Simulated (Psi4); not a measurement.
Input for Psi4:
```
memory 2 GB

molecule mol {
0 1
C    -2.198519    1.434328   -1.903133
C    -1.399771    0.754653   -1.076166
C    -1.926235   -0.386306   -0.263066
C    -0.004596    1.152137   -0.986216
C     1.015483    0.682927   -0.270978
Br    1.031469   -0.753067    0.961376
H    -1.840091    2.258315   -2.497051
H    -3.240052    1.186706   -2.012260
H    -1.800299   -0.192806    0.800683
H    -1.398627   -1.307553   -0.503481
H    -2.984458   -0.531863   -0.464575
H     0.248011    1.991498   -1.625867
H     1.995917    1.126602   -0.348247
}

set {
  basis def2-sv(p)
  reference rks
}

energy('r2scan')
print_variables()
```

What is the computed nuclear repulsion energy (R2SCAN/def2-SV(P) in Psi4)?

374.0305 Eh

Give the total energy at the level R2SCAN/def2-SV(P).

-2768.2536 Eh

Give the dipole moment at the level R2SCAN/def2-SV(P).

1.06 D

What number of basis functions does R2SCAN/def2-SV(P) give?

116
